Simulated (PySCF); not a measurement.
Work out the structure from these simulated measurements.

Elements present: B, C, H and O. Monoisotopic mass: 72.0746 u.

| Item | Value |
| --- | --- |
| Triplet | lowest triplet excitation (Tamm–Dancoff): 4.41 eV [TDA wB97X-D/def2-SVPD] |
| 1H NMR | chemical shifts (computed TMS as zero) by class: 3.33 (3 H), 2.47 (6 H) ppm [GIAO KT2/pcSseg-1] |
| Rotational structure | rotational constants A, B, C: 8.336, 3.853, 2.785 GHz [PBE0-D3(BJ)/def2-SVP] |
| 13C NMR | chemical shifts (computed TMS as zero) by class: 209.5 (1 C), 29.6 (2 C) ppm [GIAO KT2/pcSseg-1] |
| NMR, other nuclei | isotropic shieldings of nuclei other than C and H, by class: 107 (1 B), -167 (1 O) ppm [GIAO KT2/pcSseg-1] |
| Dipole | 6.50 D [wB97X-D/def2-SVPD] |
| UV, strongest line | among the 10 lowest singlet transitions: S10 at 8.70 eV (143 nm, f = 0.122) [TDDFT wB97X-D/def2-SVPD] |
| UV, first state | lowest singlet excitation: 4.74 eV (262 nm, f = 0.001) [TDDFT wB97X-D/def2-SVPD] |
| Polarisability | 61.9 au [wB97X-D/def2-SVPD] |

The electronic properties come from PySCF, for the isolated species, density fitting. Levels stand in brackets. Geometry: PBE0-D3(BJ)/def2-SVP, one conformer, isolated molecule. NMR values are class means; diastereotopic atoms form classes of their own.

Question: Which formula fits the mass and the elements?

Answer: C3H9BO (calculated 72.0746). No other formula that holds each of these elements comes within 0.0003 u with a fitting electron parity and a possible valence count.

Question: Propose a structure and show how it fits.

Answer: 3 carbons fall into 2 classes; from least to most shielded: carbon bonded to 2 C and O (209.5 ppm), carbon bonded to C and 3 H (29.6 ppm, 2 C, up to 5.6 ppm apart in this geometry). Hydrogen classes from least to most shielded: 3 H on a boron bonded to O and 3 H (3.33 ppm, a mean of values up to 0.6 ppm apart in this geometry), 6 H on 2 like atoms (carbon bonded to C and 3 H) (2.47 ppm, a mean of values up to 0.7 ppm apart in this geometry). The other shieldings belong to: 107 ppm, boron bonded to O and 3 H; -167 ppm, oxygen bonded to B and C. The optimised geometry has point group Cs and is an asymmetric top. Structure: B(OCMe2)H3, `[H]B([H])([H])<-O=C(C)C`. Computed isomers that give other values at the same levels: `BOC(C)C` (lowest singlet excitation: 6.41 eV (194 nm, f = 0.000)). The assignments are read from this structure; whether some other isomer fits the data as well wasn't checked.

Wall time of the runs with 14 atoms in the input: KT2/pcSseg-1 NMR shielding, 43 s; TDDFT wB97X-D/def2-SVPD (2 runs), 54 to 60 s each; PBE0-D3(BJ)/def2-SVP geometry optimisation, 86 s. They ran on one thread of AMD EPYC (where recorded). Each time covers all that its run computed. Some hosts were shared, so the times are rough.
